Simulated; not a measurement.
C$_{2}$H$_{8}$BFS. Total charge 0; spin multiplicity 1. The bonds changed during the relaxation, so this is another structure than the one it started from.

```xyz
13

C    -0.776   -0.868    1.152
B    -0.313   -0.507   -0.299
C     1.123   -0.766   -0.866
F    -1.253   -0.090   -1.162
S     0.216    2.570    0.368
H    -0.004   -0.673    1.898
H    -0.980   -1.946    1.189
H    -1.698   -0.360    1.443
H     1.905   -0.544   -0.137
H     1.322   -0.218   -1.789
H     1.213   -1.835   -1.101
H     0.367    2.662   -0.962
H    -1.122    2.575    0.266
```

(1) What are the harmonic wavenumbers in cm⁻¹ at PBE0-D4/def2-TZVP (finite differences of forces, unscaled)? (Estimate.)

(2) Is this a minimum?

(3) Give the ideal-gas thermochemistry at 298.15 K and 1 bar (rigid rotor, harmonic oscillator; point group C1, symmetry number 1).

(4) And at 400, 500, 600, 800 and 1000 K?

Results:

(1) The program gave: 32, 60, 67, 79, 80, 112, 176, 194, 303, 387, 403, 696, 719, 819, 897, 949, 1174, 1205, 1282, 1343, 1351, 1438, 1450, 1459, 1470, 2724, 2738, 3032, 3035, 3105, 3108, 3144, 3146.

(2) Yes, all 33 modes are real.

(3) Zero-point energy 252.3 kJ/mol; H(298) − E = 281.7 kJ/mol; entropy 426.0 J/(mol·K), of which translation 165.5, rotation 115.7, vibration 144.8; G(298) − E = 154.7 kJ/mol. Modes under 100 cm⁻¹ are hindered rotations or soft bends, so the harmonic entropy is rough.

(4) 
| T (K) | H − E (kJ/mol) | S (J/mol/K) | G − E (kJ/mol) |
| --- | --- | --- | --- |
| 400 | 296.6 | 468.8 | 109.1 |
| 500 | 313.2 | 505.6 | 60.4 |
| 600 | 331.3 | 538.7 | 8.1 |
| 800 | 371.8 | 596.7 | -105.6 |
| 1000 | 416.6 | 646.6 | -230.0 |

Wall-clock times of runs on this molecule (13 atoms): PBE0-D4/def2-TZVP relaxation, 2.1 min; PBE0-D4/def2-TZVP vibrational analysis, 2.6 min. They ran on 4 threads of Arm Neoverse V2. The hosts were shared, and the program was a development build.
